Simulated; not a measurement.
Results of a calculation; reference values are marked as such.
Cm4+, 92 electrons, occupied as [Rn] 5f6. Level of theory: Dirac Kohn-Sham, BLYP, spin-unpolarised, spherical densities, finite nucleus; open shells fill j = l - 1/2 first; Fermi nuclear charge, rms radius 5.8153 fm (a radial shooting solver on a logarithmic mesh with Libxc functionals).

Spin-orbit splittings of the eigenvalues, e(l+1/2) - e(l-1/2), with zeta = 2 splitting/(2l+1) and mean radii in bohr:

shell  occ.  splitting (eV)  zeta (eV)  <r> j=l-1/2  <r> j=l+1/2
2p        6            4740       3160      0.04254      0.05333
3p        6            1104      736.2       0.1292       0.1486
3d       10           218.5      87.41       0.1278       0.1334
4p        6           294.1      196.1       0.2961       0.3337
4d       10           53.30      21.32       0.3287       0.3397
4f       14           14.39      4.112       0.3250       0.3303
5p        6           73.43      48.95       0.6347       0.7141
5d       10           11.01      4.403       0.7877       0.8150
5f        6           1.518     0.4337        1.142        1.169
6p        6           13.01      8.670        1.459        1.670
6d        0           1.225     0.4898        2.189        2.265

The calculation behind this took 0.32 s on one thread (processor not recorded).
